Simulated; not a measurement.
Reactions of H$_{8}$OSSi$_{3}$ (`[SiH3][SiH2]O[SiH2]S`).

Gas-phase electronic energies from the program, PBE0-D4/def2-TZVP geometries. CBS: MP2 limit from def2 TZ/QZ plus the TZ coupled-cluster correction, frozen cores. DFT in def2-TZVPP. Elements past krypton have def2 core potentials. For I, Sb outer-core shells are correlated without core-valence functions, which leaves a few kJ/mol of doubt a bond. One conformer a species, not always the lowest.

```
                                                                                      reaction  CCSD(T)/CBS(def2) (eV)
                           `[SiH3][SiH2]O[SiH2]S` + `C=CCN` → `C=CCN[SiH3]` + `[SiH3]O[SiH2]S`                       ?
`[SiH3][SiH2]O[SiH2]S` + `[NH2][Al]([OH])[SH]` → `[NH2][Al]([SH])[O][SiH3]` + `[SiH3]O[SiH2]S`                   -1.21
          `[SiH3][SiH2]O[SiH2]S` + `[NH2][SbH][OH]` → `[OH][SbH][NH][SiH3]` + `[SiH3]O[SiH2]S`                   -0.70
                                    `[SiH3][SiH2]O[SiH2]S` + HI → `[SiH3][SiH2]I` + `O[SiH2]S`                    0.06
```

(1) Fill in the missing values. (Best estimate.)

Largest T1 diagnostic: 0.014, for `[NH2][SbH][OH]`.

Answers

(1) The calculation gave: `[SiH3][SiH2]O[SiH2]S` + `C=CCN` → `C=CCN[SiH3]` + `[SiH3]O[SiH2]S`: -0.58 eV.

Wall times of runs on species here (2 to 14 atoms): PBE0-D4/def2-TZVPP single point (11 runs), 0.35 to 6 s each; PBE0-D4/def2-TZVP vibrational analysis (9 runs), 3.6 s to 4.2 min each. They ran on 2 to 4 threads of various AMD EPYC, Arm Neoverse and Intel Xeon processors (where recorded). Some hosts were shared with other jobs. The program was a development build.
